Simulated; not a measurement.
Program: an electronic-structure code.

The input (input.yaml):

```yaml
crystal:
  lattice:
    - [7.67918, 0.0, 0.0]
    - [3.83959, 6.650365, 0.0]
    - [0.0, 0.0, 20.578765]
  atoms:
    - { symbol: H, position: [0.1666667, 0.1666667, 0.0485938] }
    - { symbol: H, position: [0.6666667, 0.1666667, 0.0485938] }
    - { symbol: H, position: [0.1666667, 0.6666667, 0.0485938] }
    - { symbol: H, position: [0.6666667, 0.6666667, 0.0485938] }
    - { symbol: Si, position: [0.1666667, 0.1666667, 0.1214845] }
    - { symbol: Si, position: [0.6666667, 0.1666667, 0.1214845] }
    - { symbol: Si, position: [0.1666667, 0.6666667, 0.1214845] }
    - { symbol: Si, position: [0.6666667, 0.6666667, 0.1214845] }
    - { symbol: Si, position: [-0.15140179, 0.33205035, 0.16772514] }
    - { symbol: Si, position: [0.32870014, 0.33230288, 0.15787524] }
    - { symbol: Si, position: [-0.16576892, 0.84211732, 0.157173] }
    - { symbol: Si, position: [0.34180697, 0.82546273, 0.15258866] }
    - { symbol: Si, position: [-0.13796981, 0.30188465, 0.28567188] }
    - { symbol: Si, position: [0.3597291, 0.34817921, 0.27021369] }
    - { symbol: Si, position: [-0.18008499, 0.82880763, 0.26468526] }
    - { symbol: Si, position: [0.35012606, 0.83228722, 0.26923221] }
    - { symbol: Si, position: [0.04398861, -0.05801934, 0.31058236] }
    - { symbol: Si, position: [0.50425943, 0.00487619, 0.30698394] }
    - { symbol: Si, position: [0.01953731, 0.50350867, 0.29859126] }
    - { symbol: Si, position: [0.52388144, 0.50544829, 0.31439485] }
    - { symbol: Cl, position: [0.48746712, 0.00763125, 0.40666187] }
    - { symbol: Cl, position: [-0.01135255, 0.64146905, 0.4008224] }
    - { symbol: Cl, position: [0.5722896, 0.44608277, 0.41416019] }
    - { symbol: "N", position: [0.14207396, 0.76182231, 0.37384], spin: 1.0 }
magnetization:
  spin_polarized: true
basis:
  ecutwfc: 420.0
kpoints:
  mp_grid: { grid: [2, 2, 1] }
hamiltonian:
  xc: pbe
  pseudopotentials: { kind: paw, paw: { folder: soft_1 } }
scf:
  occupations: { method: fermi_dirac, width: 0.05 }
  lower_state_search: "off"
  max_iter: 85
md:
  timestep: 0.5
  n_steps: 25
  ensemble: nvt_langevin
  temperature: 1000.0
  initial_velocities: maxwell_boltzmann
  seed: 282514
  constraints: [{ sites: [0, 1, 2, 3, 4, 5, 6, 7] }]
  pressure: 1.0
```

Command:

```bash
$ dft run input.yaml --threads 2 --pin off --max-ram 5120MiB --backend cpu --events-out ev --progress --plain --runs-dir out
```

**Question.** Does this input run?

**Answer.** The program refused the input.

```
Error: invalid value for `md.pressure`: only applies to ensemble: npt_langevin — drop it or switch ensemble
```

Run time: the PBE dynamics run behind this (24 atoms in its input) lasted 0.03 s of wall time on 2 threads of Arm Neoverse V2. The host was shared, so the time is rough. The program was a development build.
